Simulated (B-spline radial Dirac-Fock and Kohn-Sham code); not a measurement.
**The Fm atom: differential elastic cross section for positrons at 122 eV**

Model: relativistic (Dirac) partial waves in the static field of the Dirac-Fock atom, without polarisation or absorption potentials. Program: a radial finite-basis atomic code. Below a few hundred eV the neglected polarisation potential matters, most of all at small angles.

```tsv
θ (°)	dσ/dΩ (Å²/sr)
0	35.9
0.5	35.8
1	35.6
2	34.6
4	31.1
8	20.8
12	11.8
16	6.29
24	2.11
32	0.962
45	0.399
60	0.212
75	0.134
90	0.0946
105	0.0723
120	0.0590
135	0.0507
150	0.0457
165	0.0430
180	0.0421
```

The total elastic cross section is 7.19 Å², the first transport cross section 1.31 Å² and the second, weighted with (3/2) sin²θ, 2.19 Å². The mean deflection is ⟨1 − cos θ⟩ = 0.182, and 5.4 % of the collisions scatter beyond 90°.

Values without a named source are computed, but for edge energies of neutral atoms, which are taken from tables.
